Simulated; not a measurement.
Cartesian coordinates in Å:
```
B 0.0757 0.9071 1.3665
N -0.0400 0.1941 0.1724
C -0.8602 0.6730 -0.9342
Si 0.7849 -1.3267 -0.0948
H 0.7622 0.4699 2.2447
H -0.5146 1.9441 1.4903
H -1.3252 1.6215 -0.6650
H -0.2572 0.8256 -1.8352
H -1.6506 -0.0439 -1.1788
H -0.2179 -2.3856 -0.3919
H 1.5702 -1.6756 1.1087
H 1.6727 -1.2035 -1.2829
```

Total charge 0; spin multiplicity 1.

Q: List the PBE/def2-TZVPP orbital energies in eV. (Best estimate.)

A: The calculation gave: Occupied: -1779.91, -380.84, -269.84, -176.51, -137.64, -94.39, -94.36, -94.35, -22.29, -16.84, -13.86, -12.34, -10.98, -10.94, -9.91, -8.67, -8.61, -8.48, -7.38, -6.79. Lowest empty: -1.09, -0.46, 0.42, 0.67, 0.74, 1.36, 1.96, 2.10.
